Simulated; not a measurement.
No, configuration [Rn] 5f14 6d1 7s1 (not the ground configuration).

Method: Dirac Kohn-Sham, BLYP, spin-unpolarised, spherical densities, finite nucleus; open shells fill j = l - 1/2 first; Fermi nuclear charge, rms radius 5.9 fm (estimated from 0.836 A^(1/3) + 0.57 fm); computed with a radial shooting solver on a logarithmic mesh with Libxc functionals.

Energy parts (eV):
total: -1000319.67
kinetic: 1306525.31
electron-nucleus: -2658709.04
Hartree: 367777.01
exchange-correlation: -15912.95

Orbitals (lengths in bohr, moments of r in powers of bohr):
| orbital | occ. | eigenvalue (eV) | <1/r> |
|---|---|---|---|
| 1s1/2 | 2 | -149478.7 | 149.4 |
| 2s1/2 | 2 | -29077.82 | 38.79 |
| 2p1/2 | 2 | -28193.05 | 38.92 |
| 2p3/2 | 4 | -21705.56 | 25.71 |
| 3s1/2 | 2 | -7568.600 | 13.91 |
| 3p1/2 | 2 | -7151.474 | 13.85 |
| 3p3/2 | 4 | -5616.928 | 10.34 |
| 3d3/2 | 4 | -4960.883 | 10.24 |
| 3d5/2 | 6 | -4670.772 | 9.622 |
| 4s1/2 | 2 | -2034.846 | 5.964 |
| 4p1/2 | 2 | -1838.418 | 5.863 |
| 4p3/2 | 4 | -1418.159 | 4.662 |
| 4d3/2 | 4 | -1108.665 | 4.491 |
| 4d5/2 | 6 | -1034.960 | 4.271 |
| 4f5/2 | 6 | -627.0498 | 4.038 |
| 4f7/2 | 8 | -606.3330 | 3.956 |
| 5s1/2 | 2 | -469.1839 | 2.719 |
| 5p1/2 | 2 | -386.7287 | 2.609 |
| 5p3/2 | 4 | -275.9216 | 2.144 |
| 5d3/2 | 4 | -155.3981 | 1.924 |
| 5d5/2 | 6 | -139.1442 | 1.834 |
| 5f5/2 | 6 | -6.7872 | 1.301 |
| 5f7/2 | 8 | -4.4577 | 1.251 |
| 6s1/2 | 2 | -63.0655 | 1.120 |
| 6p1/2 | 2 | -38.4465 | 0.9904 |
| 6p3/2 | 4 | -22.0407 | 0.7777 |
| 6d3/2 | 1 | -0.6448 | 0.3378 |
| 6d5/2 | 0 | -0.3389 | 0.2705 |
| 7s1/2 | 1 | -4.2980 | 0.3336 |

The highest occupied level is 6d3/2 at -0.645 eV. The density falls to 0.001 e/bohr^3 at r = 4.85 bohr.

Time and hardware: the run behind this took 0.25 s of wall time on one thread (processor not recorded).
